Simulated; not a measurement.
The actinium ion Ac84+, 5 electrons, occupied as [He] 2s2 2p1. Calculated with a radial shooting solver on a logarithmic mesh with Libxc functionals: scalar-relativistic Kohn-Sham, PBE, spin-polarised, spherical densities, finite nucleus; open shells are filled with parallel spins first (spin-orbit coupling, left out, can overturn this in heavy ions); Fermi nuclear charge, rms radius 5.6697 fm.

Normalised radial functions P(r) = r R(r), r in bohr:

r,2s up,2s down,2p down
0.0006788,0.8493,0.8485,0.0197
0.0008982,1.0281,1.0272,0.0310
0.001188,1.2343,1.2332,0.0487
0.001572,1.4658,1.4645,0.0763
0.002081,1.7153,1.7137,0.1195
0.002753,1.9675,1.9657,0.1867
0.003642,2.1947,2.1926,0.2900
0.004819,2.3521,2.3498,0.4468
0.006377,2.3742,2.3719,0.6803
0.008437,2.1753,2.1730,1.0175
0.01116,1.6607,1.6586,1.4841
0.01477,0.7570,0.7555,2.0900
0.01954,-0.5319,-0.5323,2.8055
0.02586,-2.0524,-2.0514,3.5297
0.03421,-3.4554,-3.4529,4.0715
0.04527,-4.2583,-4.2559,4.1835
0.0599,-4.0879,-4.0873,3.6845
0.07862,-3.0505,-3.0523,2.6794
0.104,-1.6550,-1.6581,1.4808
0.1376,-0.6046,-0.6066,0.5735
0.1821,-0.1324,-0.1331,0.1386

2s up: eigenvalue -29396 eV, 1 radial node at r = 0.0176 bohr, <r> = 0.0583 bohr, 90 % of the charge inside 0.0905 bohr. 2s down: eigenvalue -29344 eV, 1 radial node at r = 0.0176 bohr, <r> = 0.0583 bohr, 90 % of the charge inside 0.0906 bohr. 2p down (empty): eigenvalue -26332 eV, 0 radial nodes, <r> = 0.0533 bohr, 90 % of the charge inside 0.0865 bohr.

The run behind this took 0.06 s (wall time) on one thread (processor not recorded).
